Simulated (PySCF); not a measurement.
Species: Ga(OEt2)H3, C₄H₁₃GaO.
Z-matrix (Å and degrees, PBE0-D3(BJ)/def2-SVP geometry), rows numbered from 1:
```
Ga
O   1  2.1186
C   2  1.4277  1  120.93
C   3  1.5111  2  112.87  1   -64.31
C   2  1.4240  1  119.82  3  -167.38
C   5  1.5115  2  113.67  1    92.79
H   3  1.1029  2  107.87  1   171.82
H   3  1.1008  2  106.04  1    56.67
H   4  1.0989  3  112.05  2   -62.59
H   4  1.0998  3  110.55  2    58.22
H   4  1.1006  3  109.55  2   177.16
H   5  1.1043  2  108.10  1  -142.85
H   5  1.0996  2  104.79  1   -28.47
H   6  1.1002  5  112.10  2    66.41
H   6  1.1005  5  109.56  2  -174.22
H   6  1.0999  5  110.60  2   -54.96
H   1  1.5810  2   96.23  3  -148.65
H   1  1.5835  2   99.99  3    91.88
H   1  1.5814  2   96.36  3   -27.92
```

The closed-shell ground state was solved at several levels (PySCF, density fitting, gas phase). Relativistic effects, spin–orbit coupling among them, are left out although an element past zinc is present.

```json
{"level": "PBE/pcSseg-1 (pcSseg-2 on Ga)", "basis functions": "213", "total energy (Eh)": "-2159.7093", "HOMO (eV)": "-6.12", "LUMO (eV)": "-0.43", "gap (eV)": "5.69", "dipole (D)": "4.53"}
{"level": "PBE0/def2-SVPD", "basis functions": "245", "total energy (Eh)": "-2159.3629", "HOMO (eV)": "-7.38", "LUMO (eV)": "0.27", "gap (eV)": "7.65", "dipole (D)": "4.54"}
{"level": "PBE/pcJ-1 (pcSseg-1 on Ga)", "basis functions": "306", "total energy (Eh)": "-2159.5111", "HOMO (eV)": "-6.17", "LUMO (eV)": "-0.36", "gap (eV)": "5.81", "dipole (D)": "4.62"}
{"level": "B3LYP/pcSseg-1 (pcSseg-2 on Ga)", "basis functions": "213", "total energy (Eh)": "-2160.3839", "HOMO (eV)": "-7.18", "LUMO (eV)": "0.17", "gap (eV)": "7.35", "dipole (D)": "4.62"}
```

Task: Estimate the row for PBE0/pcSseg-1 (pcSseg-2 on Ga), a basis of 213 functions; the other rows only guide the guess.

Result: Total energy -2159.7754 Eh, HOMO -7.38 eV, LUMO 0.38 eV, gap 7.76 eV, dipole 4.59 D.

Task: Over all these levels, which gives the widest orbital gap and which the narrowest?

Result: PBE0/pcSseg-1 (pcSseg-2 on Ga) (global hybrid, 25 % exact exchange) has the widest, 7.76 eV, and PBE/pcSseg-1 (pcSseg-2 on Ga) (GGA) the narrowest, 5.69 eV. The two share the basis. From the narrowest to the widest the HOMO moves by -1.26 eV and the LUMO by +0.81 eV.

Task: In the pcSseg-1 (pcSseg-2 on Ga) basis, how does the gap go with the fixed share of exact exchange?

Result: PBE (0 %) 5.69 eV; B3LYP (20 %) 7.35 eV; PBE0 (25 %) 7.76 eV. Each rise in the share widens the gap here.

Task: How far do the dipole and the HOMO energy spread over the levels?

Result: The dipole runs from 4.53 to 4.62 D (mean 4.58 D) and the HOMO from -7.38 to -6.12 eV.

One conformer stands for the species.

Wall-clock times with 19 atoms in the input: B3LYP/pcSseg-1 Ga:pcSseg-2 NMR shielding, 88 s; PBE0/pcSseg-1 Ga:pcSseg-2 NMR shielding, 2.1 min; PBE/pcSseg-1 Ga:pcSseg-2 NMR shielding, 2.2 min; PBE/pcJ-1 Ga:pcSseg-1 indirect spin-spin coupling, 2.8 min; TDDFT PBE0/def2-SVPD, 2.9 min. They ran on one thread of Intel Xeon at 2.5 GHz. Each time covers all that its run computed. The hosts were shared, so the times are rough.
